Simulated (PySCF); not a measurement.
# What settings do to a single point of Ce(CN)4

The sound run of Ce(CN)4 (singlet) uses PySCF 2.14.0, RKS r2SCAN, Ce lcecp-2-SVP with ECP46, C def2-SVP, N def2-SVP; non-relativistic Hamiltonian with scalar-relativistic core potentials where named; density fitting; no spin-orbit coupling, grid (50, 194), threshold 1e-8 Eh and 55 cycles, at the relaxed geometry:

```xyz
9

Ce    0.0000    0.0000    0.0000
C     1.3542    1.3542    1.3542
N     2.0312    2.0312    2.0312
C    -1.3542   -1.3542    1.3542
N    -2.0312   -2.0312    2.0312
C     1.3542   -1.3542   -1.3542
N     2.0312   -2.0312   -2.0312
C    -1.3542    1.3542   -1.3542
N    -2.0312    2.0312   -2.0312
```

There Ce1 has a Mulliken charge of 1.80 e and the dipole about the centre of mass is 0.00 D. Each run below changes one thing and starts from free metal ions and neutral atoms unless it says otherwise; with 55 cycles, smearing, a level shift and second-order steps follow where DIIS fails, and their cycles count. Energy shifts count from the sound run. On f atoms grids over 110 angular points are at least (60, 302).

```json
{"change": "charge changed by +1, spin kept, limit 77 cycles", "outcome": "refused", "cycles": "–", "energy shift (eV)": "–", "largest force component (eV/Å)": "–", "charge on Ce1 (e)": "–", "dipole about the centre of mass (D)": "–"}
{"change": "start from the bare core Hamiltonian, limit 89 cycles", "outcome": "converged", "cycles": "11", "energy shift (eV)": "0.0000", "largest force component (eV/Å)": "0.00", "charge on Ce1 (e)": "1.80", "dipole about the centre of mass (D)": "0.00"}
{"change": "threshold 0.0001", "outcome": "converged", "cycles": "7", "energy shift (eV)": "0.0008", "largest force component (eV/Å)": "0.02", "charge on Ce1 (e)": "1.81", "dipole about the centre of mass (D)": "0.00"}
```

(1) How does the run with this change end: all coordinates × 0.94?

Forces carry noise of the integration grid, about 0.01 to 0.03 eV/Å.

No frequency check is given that shows the relaxed geometry to be a minimum.

Results:

(1) outcome converged, cycles 9, energy shift (eV) 1.98, largest force component (eV/Å) 5.90, charge on Ce1 (e) 1.66, dipole about the centre of mass (D) 0.00.

Timing: 5 of the runs behind this (PySCF; inputs of 9 atoms) took 18 s to 2.1 min of wall time each (median 23 s), on 4 threads of AMD EPYC (Zen 3). The hosts were shared, so the times are rough.
